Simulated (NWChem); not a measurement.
# C2H4O2Si; SMILES C1=CO[SiH2]O1

```xyz
9

C      0.0000    -0.6696     1.2719
C      0.0000     0.6696     1.2719
O      0.0000     1.2533     0.0266
Si     0.0000     0.0000    -1.1110
O      0.0000    -1.2533     0.0266
H      0.0000    -1.3398     2.1304
H      0.0000     1.3398     2.1304
H     -1.2241     0.0000    -1.9547
H      1.2241     0.0000    -1.9547
```
Atoms are numbered in this order, from 1.

Computed with NWChem. All runs use the structure optimised with PBE0/def2-SVP. Level: PBE0/def2-SVP with SMD (1 M gas to 1 M solution), gas-phase geometry. Reactions with the solvent are ignored.

### Question
What does the run give for solvent toluene? Quantities: solvation free energy (kcal/mol); cavity-dispersion-structure term (kcal/mol); dipole in solution (D).

### Answer
```yaml
solvation free energy (kcal/mol): -2.2
cavity-dispersion-structure term (kcal/mol): -0.6
dipole in solution (D): 0.05
```
